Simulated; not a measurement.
A set of 12 reactions (ligand exchange), with CCSD(T)/CBS values in kJ/mol:

```tsv
reaction	ΔE
`[SiH3][SiH2]Br` + `[OH][Al]([OH])[F]` → `[OH][Al]([F])[O][SiH3]` + `[SiH3]Br`	-104.7
`Cl[SiH2]O[SiH](Cl)Cl` + `F[SiH](F)S` → `F[SiH](F)S[SiH2]Cl` + `O[SiH](Cl)Cl`	51.4
`BBC[SiH3]` + `[CH3][AlH][SiH2]S` → `[CH3][AlH][SiH2]S[SiH3]` + `BBC`	-68.3
`[AlH2][CH2][SiH3]` + `C[Si](O)(O)Br` → `C[Si](O)(Br)O[SiH3]` + `[CH3][AlH2]`	-94.6
`C=[CH][Al]([F])[SiH3]` + `[OH][Zn][O][SiH3]` → `[SiH3][O][Zn][O][SiH3]` + `C=[CH][AlH][F]`	-99.3
`[SiH3]OC[TeH]` + `COB(O)F` → `COB(F)O[SiH3]` + `OC[TeH]`	-4.1
`B[Si](C)(F)S` + `CNCN` → `BN(C)CN` + `C[SiH](F)S`	-175.0
`[NH2][Hf]([OH])([F])[Cl]` + HCl → `[OH][Hf]([F])([Cl])[Cl]` + NH₃	-95.1
`ClB(Cl)[SiH2][GeH3]` + NH₃ → `[NH2][GeH3]` + `[SiH3]B(Cl)Cl`	31.5
`O[SiH2][SiH2][GeH3]` + H–F → `F[SiH2][GeH3]` + `O[SiH3]`	-114.7
`O[SiH2]N[SiH2][AlH2]` + `C[SeH]` → `C[Se][SiH2]O` + `N[SiH2][AlH2]`	10.9
`CB[CH2][GaH2]` + `C=N` → `C=[N][GaH2]` + `CBC`	-7.1
```

Calculated with an electronic-structure code (gas phase, PBE0-D4/def2-TZVP geometries, no zero-point term in ΔE). CCSD(T)/CBS adds triple-zeta CCSD(T) − MP2 to the extrapolated MP2 energy (def2 sets, frozen cores). This one scheme is used for every species. DFT in def2-TZVPP. B3LYP here is the variant with VWN-RPA as its local correlation; programs differ in this. def2 core potentials past Kr. For Br, Ga, Ge, Hf, Se, Te outer-core shells are correlated without core-valence functions, which leaves a few kJ/mol of doubt a bond. Scalar relativity is left out up to krypton. One conformer a species, not always the lowest. Close contacts that the SMILES don't draw, and that count in the energies: H···Al 1.98 Å in `[CH3][AlH][SiH2]S[SiH3]`; S···B 2.10 Å in `B[Si](C)(F)S`.

(1) Give the mean, mean absolute and largest difference (level minus CCSD(T)/CBS, kJ/mol) for: PBE-D4, r2SCAN-D4, B3LYP-D4, ωB97X-V, B2PLYP, r2SCAN, HF/def2-TZVPP, SCS-MP2/def2-TZVPP, HF/def2-QZVPP, MP2/def2-QZVPP, SCS-MP2/def2-QZVPP, HF/CBS(def2), MP2/CBS(def2), CCSD/CBS(def2). (Estimate.)

The largest T1 diagnostic in the set is 0.017, for `C=[N][GaH2]` (customary mark 0.02).

CCSD(T)/CBS is a level of theory with its own doubt, and the functionals carry their triple-zeta basis error, so these figures describe this set and don't rank the functionals.

Answers

(1) The program gave:
```
             level   mean  mean absolute  largest
            PBE-D4    8.4           14.9     31.4
         r2SCAN-D4    0.6            5.9     15.4
          B3LYP-D4   -0.6            2.4     -9.9
           ωB97X-V   -0.5            2.4     -6.0
            B2PLYP   -3.1            5.3    -13.5
            r2SCAN    0.3            6.0     15.3
     HF/def2-TZVPP  -13.8           22.6    -40.4
SCS-MP2/def2-TZVPP   -4.3            7.1    -13.9
     HF/def2-QZVPP  -14.6           24.1    -41.3
    MP2/def2-QZVPP   -2.8            3.1     -9.3
SCS-MP2/def2-QZVPP   -5.0            6.7    -14.5
      HF/CBS(def2)  -14.7           24.3    -41.4
     MP2/CBS(def2)   -2.8            3.2     -8.4
    CCSD/CBS(def2)   -1.4            3.1     -5.8
```

Wall-clock times of runs on species here (2 to 14 atoms): PBE-D4/def2-TZVPP single point (47 runs), 0.2 to 17 s each on 2 to 4 threads, plus one NVIDIA H100 GPU for 4 of the runs; B3LYP-D4/def2-TZVPP single point (47 runs), 0.25 to 23 s each on 2 to 4 threads, plus one NVIDIA H100 GPU for 4 of the runs; wB97X-V/def2-TZVPP single point (47 runs), 0.4 to 19 s each on 2 to 4 threads, plus one NVIDIA H100 GPU for 4 of the runs; MP2/def2-QZVPP single point (37 runs), 4 to 39 s each on 2 to 4 threads, plus one NVIDIA H100 GPU for 4 of the runs; PBE0-D4/def2-TZVP relaxation (47 runs), 0.65 s to 3.1 min each on 2 to 4 threads, plus one NVIDIA H100 GPU for 5 of the runs; PBE0-D4/def2-TZVP vibrational analysis (34 runs), 1.2 s to 3.8 min each on 2 to 4 threads, plus one NVIDIA H100 GPU for 2 of the runs. They ran on various AMD EPYC, Arm Neoverse and Intel Xeon processors (where recorded). Some hosts and some GPUs were shared, so the times are rough. The program was a development build.
